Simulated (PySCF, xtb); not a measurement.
Al(F)2(OH)(HOMe) (CH5AlF2O2), SMILES OC.[F][Al]([OH])[F] (of its parts, which are bonded in the computed structure), neutral, multiplicity 1. Other conformers were not sampled.

Harmonic wavenumbers (cm⁻¹) from xtb 6.7.1 with GFN2-xTB at its own minimum, in rising order: 34, 74, 82, 158, 174, 220, 240, 254, 275, 356, 385, 412, 633, 804, 896, 1019, 1066, 1136, 1257, 1406, 1458, 1461, 2987, 2991, 3048, 3541, 3839.

Question: What does TPSSh-D3(BJ)/def2-SVP (PySCF 2.14.0) give at its own minimum? (The exact figures need the calculation; the answer reports its results.)

Answer: 68, 90, 118, 165, 185, 249, 262, 267, 319, 474, 602, 673, 688, 899, 909, 1032, 1109, 1181, 1343, 1479, 1489, 1498, 3065, 3169, 3201, 3650, 3913. Paired by order, the mean absolute difference is 70 cm⁻¹ and the zero-point energies are 43.2 and 45.9 kcal/mol.
